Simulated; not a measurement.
Er V, 64 electrons, occupied as [Xe] 4f10. Method: Dirac Kohn-Sham, PBE, spin-unpolarised, spherical densities, finite nucleus; open shells are shared between the two j in proportion to 2j + 1; Fermi nuclear charge, rms radius 5.2516 fm; computed with a radial shooting solver on a logarithmic mesh with Libxc functionals.

Normalised radial functions P(r) = r R(r) (large component), r in bohr:

r	5p3/2
0.001115	0.0010
0.001475	0.0016
0.001936	0.0027
0.002562	0.0046
0.003362	0.0076
0.004449	0.0126
0.005886	0.0207
0.007726	0.0328
0.01022	0.0517
0.01342	0.0782
0.01775	0.1151
0.02349	0.1604
0.03083	0.2054
0.0408	0.2362
0.05355	0.2246
0.07085	0.1396
0.09375	-0.0288
0.1231	-0.2257
0.1628	-0.3400
0.2137	-0.2323
0.2828	0.1108
0.3741	0.4528
0.4911	0.4555
0.6498	0.0148
0.8529	-0.5780
1.128	-0.9552
1.493	-0.9064
1.96	-0.5823
2.593	-0.2460
3.404	-0.0663
4.504	-0.0092

5p3/2: eigenvalue -69.579 eV, 3 radial nodes at r = 0.0900, 0.261, 0.654 bohr, <r> = 1.41 bohr, 90 % of the charge inside 2.04 bohr.

Cost: the calculation behind this took 0.13 s of wall time on one thread (processor not recorded).
